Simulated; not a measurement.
All-electron atom: the iridium ion Ir2+ in [Kr] 4d10 4f14 5s2 5p5.75 5d7 6d0.25 (fractional occupations, a model configuration). All-electron calculation, Dirac Kohn-Sham, RPBE, spin-unpolarised, spherical densities, point nucleus; open shells are shared between the two j in proportion to 2j + 1. Program: a radial shooting solver on a logarithmic mesh with Libxc functionals.

Normalised radial functions P(r) = r R(r) (large component), r in bohr:

r,5d3/2,6d3/2
0.0006531,0.0000,0.0000
0.001055,0.0000,0.0000
0.001719,0.0001,0.0000
0.002779,0.0002,0.0001
0.004491,0.0005,0.0002
0.007315,0.0018,0.0005
0.01182,0.0059,0.0018
0.01911,0.0187,0.0056
0.03112,0.0551,0.0165
0.0503,0.1352,0.0405
0.08129,0.2475,0.0742
0.1324,0.2465,0.0736
0.214,-0.0755,-0.0233
0.3458,-0.4134,-0.1232
0.5634,-0.0416,-0.0066
0.9105,0.6920,0.2062
1.471,0.8452,0.1757
2.397,0.4399,-0.1570
3.874,0.1016,-0.4860
6.26,0.0067,-0.3875
10.2,0.0001,-0.0846
16.48,0.0000,-0.0025

5d3/2: eigenvalue -26.973 eV, 2 radial nodes at r = 0.197, 0.579 bohr, <r> = 1.57 bohr, 90 % of the charge inside 2.40 bohr. 6d3/2: eigenvalue -7.866 eV, 3 radial nodes at r = 0.197, 0.571, 1.97 bohr, <r> = 5.04 bohr, 90 % of the charge inside 7.33 bohr.

Timing: the calculation behind this took 0.32 s (wall time) on one thread (processor not recorded).
